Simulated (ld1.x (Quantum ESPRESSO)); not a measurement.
# Pseudopotential generation for terbium: PAW, PBEsol, scalar-relativistic.

| Property | Result |
| --- | --- |
| Element | Tb (Z = 65) |
| Generator | ld1.x (Quantum ESPRESSO) 7.5 |
| Type | PAW |
| Functional | PBEsol |
| Relativity | scalar-relativistic |
| Frozen core | [Kr] |
| Valence charge | 29 |
| Reference configuration | 4d10 4f9 5s2 5p6 5d0 6s1 6p0 (charge +1) |
| Partial waves | 5s (bound): rcut 2.10, rcutus 2.30 bohr; 6s (bound): rcut 2.10, rcutus 2.30 bohr; 5p (bound): rcut 2.05, rcutus 2.40 bohr; 6p (bound, empty): rcut 2.05, rcutus 2.40 bohr; 4d (bound): rcut 1.10, rcutus 1.20 bohr; 5d (bound, empty): rcut 1.10, rcutus 1.20 bohr; 4f (bound): rcut 0.75, rcutus 1.05 bohr; 4f channel at 2.15 Ry: rcut 0.75, rcutus 1.05 bohr |
| Local potential | all-electron potential smoothed inside 0.85 bohr (lloc = -2) |
| Core correction | Bessel-smoothed model core, default radius (core density twice the valence density) |
| Augmentation charge | BESSEL, radius 0.70 bohr |

(1) Is the overlap operator S = 1 + Σ q|β⟩⟨β| positive definite (Bessel basis up to 400 Ry)?

Results:

(1) No: its lowest eigenvalue is -0.391, in the p channel, so the generalised eigenproblem breaks down once the basis is large enough.

Its largest configuration-test error is -3.6 meV (4d10 4f9 5s2 5p6 5d0 6s2 6p0). Test run stopped at test 2 of 7 (negative rho).

The ghost test of this file was not conclusive. Its overlap operator is not positive definite in a basis up to 400 Ry (lowest eigenvalue s -0.05, p -0.39), so the file is unfit for use: the generalised eigenproblem breaks down once the basis is large enough, and its test numbers describe a broken file.

Run time: the run behind this took 2.5 s (wall time) on one thread (processor not recorded).
